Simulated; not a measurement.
Reactions of CH8AlNSSi (`[SiH3]C[NH][AlH][SH]`).

Calculated with an electronic-structure code (gas phase, PBE0-D4/def2-TZVP geometries, no zero-point term in ΔE). CCSD(T)/CBS adds triple-zeta CCSD(T) − MP2 to the extrapolated MP2 energy (def2 sets, frozen cores). This one scheme is used for every species. Functionals use def2-TZVPP. For Ge outer-core shells are correlated without core-valence functions, which leaves a few kJ/mol of doubt a bond. Scalar relativity is left out up to krypton. Each species was taken in one conformer, which may not be the lowest.

```
                                                                                reaction  MP2/CBS(def2) (kJ/mol)  B2PLYP (kJ/mol)  PBE-D4 (kJ/mol)  ωB97M-V (kJ/mol)
     `[SiH3]C[NH][AlH][SH]` + `N=C[O][AlH2]` → `[AlH2][O]/C=N\[SiH3]` + `C[NH][AlH][SH]`                     -63              -63              -52               -58
                   `[SiH3]C[NH][AlH][SH]` + `CB(C)N` → `CB(N)C[SiH3]` + `C[NH][AlH][SH]`                     -22              -19              -18               -21
`[SiH3]C[NH][AlH][SH]` + `[OH][GeH2][SiH3]` → `[SiH3][O][GeH2][SiH3]` + `C[NH][AlH][SH]`                    -120             -121              -99              -115
                              `[SiH3]C[NH][AlH][SH]` + H–F → `[F][AlH][SH]` + `NC[SiH3]`                     -90             -100              -88               -96
         `[SiH3]C[NH][AlH][SH]` + `CC1N[SiH2]1` → `CC1[SiH2]N1[SiH3]` + `C[NH][AlH][SH]`                     -86              -83              -70               -79
                  `[SiH3]C[NH][AlH][SH]` + `[SiH3]S` → `[SiH3][S][AlH][SH]` + `NC[SiH3]`                     -34              -26              -33               -30
             `[SiH3]C[NH][AlH][SH]` + `BN[SiH3]` → `BN([SiH3])[SiH3]` + `C[NH][AlH][SH]`                     -57              -52              -42               -51
                 `[SiH3]C[NH][AlH][SH]` + `N=C(F)F` → `FC(F)=N[SiH3]` + `C[NH][AlH][SH]`                     -68              -69              -55               -63
```

Give the CCSD(T)/CBS values in the same order. (Estimate.)

Computed: -58, -21, -117, -92, -82, -32, -54, -63 kJ/mol.

Largest T1 diagnostic: 0.015, for `N=C[O][AlH2]`.

Wall-clock times of runs on species here (2 to 15 atoms): PBE-D4/def2-TZVPP single point (19 runs), 0.2 to 6.5 s each; PBE0-D4/def2-TZVPP single point (19 runs), 0.15 to 7.5 s each; B97M-V/def2-TZVPP single point (15 runs), 0.45 to 25 s each; PBE0-D4/def2-TZVP relaxation (19 runs), 0.76 s to 1.9 min each; PBE0-D4/def2-TZVP vibrational analysis (15 runs), 1.2 s to 5.3 min each; CCSD(T)/def2-TZVPP single point (19 runs), 0.25 s to 11 min each. They ran on 2 to 4 threads of various Arm Neoverse and Intel Xeon processors (where recorded). Some hosts were shared, and the program was a development build.
